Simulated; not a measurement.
Coupled-cluster diagnostics for the cluster Al₅H.

Geometry of the singlet (PBE0-D4/def2-SVP):

| atom | x (Å) | y (Å) | z (Å) |
| --- | --- | --- | --- |
| Al1 | -1.309 | -0.427 | 1.462 |
| Al2 | -2.102 | 1.463 | -0.088 |
| Al3 | -0.606 | -0.277 | -1.130 |
| Al4 | 1.738 | 0.710 | -0.953 |
| Al5 | 1.279 | -0.436 | 1.279 |
| H6 | 1.000 | -1.032 | -0.570 |

Correlated methods freeze 25 core orbitals. The structure comes from a short search, and lower isomers may exist.

Estimate the CCSD(T) correlation energy, the shares of MP2 and (T), T1 and the reference's ⟨S²⟩ for: charge 0, singlet, own geometry in def2-TZVPP; and the rough time on 2 threads of Intel Xeon Platinum 8375C on a shared host.


```tsv
state	basis	correlation (eV)	MP2 share (%)	(T) share (%)	T1	⟨S²⟩ (pure)	wall time	remarks
charge 0, singlet, own geometry	def2-TZVPP	-12.644	87.4	9.5	0.031	0.00 (0.00)	42 s	large T1, restricted SCF unstable
```
Customary marks for T1 are 0.02 (closed shells), 0.045 (open shells) and about 0.05 (3d metals). T1 exceeds 0.02 in 1 of 1 rows and 0.045 in 0; the higher it lies, the less the single-reference result can be trusted.
